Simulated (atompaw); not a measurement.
**curium (Cm): one change to a PAW (atompaw) potential, before and after**

curium (Cm), PAW, made with atompaw 4.2.0.5 (LDA (PW92), scalar-relativistic). Core [Xe] 4f14 5d10, reference 5f7 6s2 6p6 6d1 7s2 7p0. Waves: 6s (bound): rc 2.10 bohr; 7s (bound): rc 3.00 bohr; 6p (bound): rc 2.90 bohr; 7p (bound, empty): rc 2.50 bohr; 6d (bound): rc 3.00 bohr; 6d channel at 4.1 Ry: rc 3.00 bohr; 5f (bound): rc 1.55 bohr; 5f channel at 2.85 Ry: rc 1.55 bohr. Local part: bessel scheme, radius 2.50 bohr. Core correction: smooth core density matched at 3.00 bohr. Augmentation charge: sinc compensation charge, radius 2.50 bohr; PAW radius 3.00 bohr; waves and projectors: modrrkj vanderbiltortho.

Change: all radii scaled by about 1.17 (s 2.46, p 3.38, d 3.50, f 1.80 bohr); local potential bessel scheme, radius 2.92 bohr; augmentation sinc compensation charge, radius 2.92 bohr; PAW radius 3.50 bohr; waves and projectors: modrrkj vanderbiltortho; core correction smooth core density matched at 3.50 bohr.

Cutoffs: the cutoffs (Ry, on a coarse ladder) from which the occupation-weighted sum of valence levels, in a spherical-Bessel basis at the reference potential, stays within 10 and 1 mRy of its value at 400 Ry; they do not see the model core or the augmentation charge, which bear on the density cutoff.

Task: What does the change do?

Result: The potential gets softer (70 Ry and 110 Ry → 50 Ry and 90 Ry); neither file shows a bound ghost. A larger radius leaves more room for a smooth pseudo-wave, so fewer plane waves are needed.

| quantity | base | changed |
| --- | --- | --- |
| cutoff, loose | 70 Ry | 50 Ry |
| cutoff, tight | 110 Ry | 90 Ry |
| loose cutoff by channel (10 mRy a level) | s 10 Ry, p 8 Ry, d 8 Ry, f 45 Ry | s 8 Ry, p 6 Ry, d 6 Ry, f 35 Ry |
| bound ghosts | none | none |
| lowest overlap eigenvalue by channel | s 0.65, p 0.78, d 0.66, f 1.00 | s 0.99, p 0.97, d 0.91, f 1.00 |

 The cutoffs see the waves, projectors and local potential, not the compensation charge or the core.

Time and hardware: two timed runs behind this took 14 s of wall time each, on one thread (processor not recorded).
